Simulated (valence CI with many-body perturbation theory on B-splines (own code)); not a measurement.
Values are calculated unless marked as measured or tabulated.
**From CI to CI+MBPT in Th⁷⁵⁺**

Method: valence CI with perturbative core correlation (CI+MBPT): five valence electrons over a frozen Dirac-Fock core [Ne], a basis of 9 s, 9 p, 8 d, 6 f, 3 g, 1 h functions for each j, with the one-electron correlation potential Σ1 (screened to all orders), the two-electron term Σ2, the three-electron term Σ3, Breit, model QED; selected single and double excitations, second order for the rest (own B-spline code, finite nucleus).

The last digits are not significant, and no measured levels were compared; by estimate large intervals hold to a few tenths of a per cent, small ones and those within an open d or f shell to about a per cent. Among the levels kept, up to 620 cm⁻¹ of a level comes from second order outside the variational space, and about a tenth of that is noise between levels of different J, which matters for small intervals.

Each rung adds one term. CI alone is the Dirac-Coulomb CI over the frozen core; QED comes last and gives the full result, which names the levels. Energies are above (3s^2 3p1/2^2 3p3/2) J=3/2 on the same rung, in × 10³ cm⁻¹.

Levels are named by their leading jj configuration (3d3/2^4 stands for four electrons in 3d with j = 3/2), which in mixed levels can hold well under half, so a name can repeat and another be missing. Letters in brackets count levels of one name in rising energy.

| Level | CI alone |
| --- | --- |
| (3s^2 3p1/2^2 3d3/2) J=3/2 | 2418.9 |
| (3s^2 3p1/2^2 3d5/2) J=5/2 | 4220.4 |
| (3s^2 3p1/2 3p3/2^2) J=3/2 | 7408.0 |
| (3s^2 3p1/2 3p3/2^2) J=5/2 | 7532.9 |
| (3s^2 3p1/2 3p3/2^2) J=1/2 | 7683.1 |
| (3s 3p1/2^2 3p3/2^2) J=5/2 | 9378.5 |
| (3s 3p1/2^2 3p3/2^2) J=3/2 | 9642.1 |
| (3s 3p1/2^2 3p3/2^2) J=1/2 | 9688.5 |
| (3s^2 3p1/2 3p3/2 3d3/2) J=5/2 [a] | 9800.0 |
| (3s^2 3p1/2 3p3/2 3d3/2) J=1/2 [a] | 9829.6 |
| (3s^2 3p1/2 3p3/2 3d3/2) J=3/2 [a] | 9848.7 |
| (3s^2 3p1/2 3p3/2 3d3/2) J=7/2 | 9932.9 |
| (3s^2 3p1/2 3p3/2 3d3/2) J=5/2 [b] | 10250 |
| (3s^2 3p1/2 3p3/2 3d3/2) J=1/2 [b] | 10374 |
| (3s^2 3p1/2 3p3/2 3d3/2) J=3/2 [b] | 10409 |
| (3s^2 3p1/2 3p3/2 3d5/2) J=7/2 [a] | 11445 |

(1) What do these energies become with core correlation, Breit and QED?

(2) How does the ionisation energy move along the ladder, and which term matters most?

Answers

(1) (3s^2 3p1/2^2 3d3/2) J=3/2 2387.7 (-31.21); (3s^2 3p1/2^2 3d5/2) J=5/2 4154.0 (-66.47); (3s^2 3p1/2 3p3/2^2) J=3/2 7333.6 (-74.37); (3s^2 3p1/2 3p3/2^2) J=5/2 7448.2 (-84.63); (3s^2 3p1/2 3p3/2^2) J=1/2 7610.5 (-72.60); (3s 3p1/2^2 3p3/2^2) J=5/2 9286.1 (-92.35); (3s 3p1/2^2 3p3/2^2) J=3/2 9547.9 (-94.23); (3s 3p1/2^2 3p3/2^2) J=1/2 9603.7 (-84.84); (3s^2 3p1/2 3p3/2 3d3/2) J=5/2 [a] 9684.1 (-115.88); (3s^2 3p1/2 3p3/2 3d3/2) J=1/2 [a] 9725.8 (-103.75); (3s^2 3p1/2 3p3/2 3d3/2) J=3/2 [a] 9739.2 (-109.48); (3s^2 3p1/2 3p3/2 3d3/2) J=7/2 9806.5 (-126.42); (3s^2 3p1/2 3p3/2 3d3/2) J=5/2 [b] 10132 (-117.34); (3s^2 3p1/2 3p3/2 3d3/2) J=1/2 [b] 10266 (-107.62); (3s^2 3p1/2 3p3/2 3d3/2) J=3/2 [b] 10297 (-112.47); (3s^2 3p1/2 3p3/2 3d5/2) J=7/2 [a] 11307 (-138.33).

(2) CI alone 9706.4, + Σ1 9707.4, + Σ2 9707.6, + Σ3 9707.1, + Breit 9697.3, + QED 9695.5 eV. The largest step is Breit, -9.8 eV. NIST lists 9690 ± 100 eV (theoretical).

Time and hardware: the run behind this took 3 min of wall time on one thread of Arm Neoverse V1. The host was shared with other jobs.
